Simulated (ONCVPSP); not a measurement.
# Pseudopotential generation for Cs (Z = 55): ONCV, LDA (Perdew-Wang 92), scalar-relativistic.

Cs (Z = 55), optimised norm-conserving Vanderbilt (ONCV), made with ONCVPSP 4.0.1 (LDA (Perdew-Wang 92), scalar-relativistic). Core [Kr] 4d10, reference 5s2 5p6 6s0.5 (charge +0.5). Waves: 5s+6s: rc 3.30 bohr, ncon 4, nbas 9, qcut 3.8 1/bohr, 2 projectors; 5p: rc 3.30 bohr, ncon 4, nbas 7, qcut 3.3 1/bohr, 1 projector; d scattering state at 0.32 Ha: rc 2.65 bohr, ncon 4, nbas 9, qcut 3 1/bohr, 3 projectors, debl 1.8 Ha; f scattering state at 0.25 Ha: rc 2.70 bohr, ncon 4, nbas 7, qcut 3.1 1/bohr, 2 projectors, debl 3.2 Ha. Local part: polynomial inside 1.70 bohr (lpopt 1, dvloc0 0 Ha). Core correction: polynomial model core, fcfact 0.3.

In the d channel the program set the typed energies aside and used 0.050, 1.850, 3.650 Ha.

All-electron outer shells of the reference configuration (LDA (PZ), scalar-relativistic, ld1.x):

```tsv
shell	level (eV)	outermost node (bohr)	outermost maximum (bohr)
5s	-29.38	0.82	1.54
5p	-16.07	0.89	1.76
6s	-4.01	2.09	4.39
```

(1) Estimate the cutoffs (Ha) at which the residual kinetic energy of the hardest occupied pseudo-wave falls to 1 and 0.1 mHa per electron.

(2) Does the potential have ghost states?

(3) Tests: 5s2 5p6 6s1; 5s2 5p6 6s0; 5s2 5p6 6s0 6p1; 5s2 5p5 6s1. Which has the largest error in its energy relative to the reference configuration, and how large is it?

## Answers

(1) 3.9 Ha and 5.0 Ha. The cutoffs count occupied waves only; projector 2 of the f channel, the hardest unoccupied one, needs 45 Ha at the loose tolerance.

(2) Ghosts flagged at negative energy: f at -271.5 eV; GHOST(+) flagged for s at 36.9 eV, f at 317.3 eV, f at 577.5 eV. A true bound ghost makes a file unfit for plane-wave use.

(3) 5s2 5p6 6s0 6p1, with +20 meV (all-electron minus pseudo) on -0.08 eV.

Run time: the ONCVPSP run behind this took 5 s of wall time on one thread (processor not recorded).
